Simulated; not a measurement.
The gradient vanishes at this geometry of [I3Si]+ (point group D3h).

```xyz
4

I     -1.9344    -1.3552    -0.0072
Si     0.0000     0.0000     0.0001
I      2.1401    -0.9961    -0.0812
I     -0.2056     2.3513     0.0884
```
Charge +1, spin multiplicity 1.

### Question
A frequency calculation with B3LYP (VWN5)/def2-TZVP with def2 ECPs, unrestricted follows. What does it show?

### Answer
Minimum. Modes (cm⁻¹): 78, 78, 161, 180, 482, 482. No other multiplicity that converged ends lower. At this point <S²> = 0.00. Spin–orbit coupling is left out, which matters for heavy atoms.
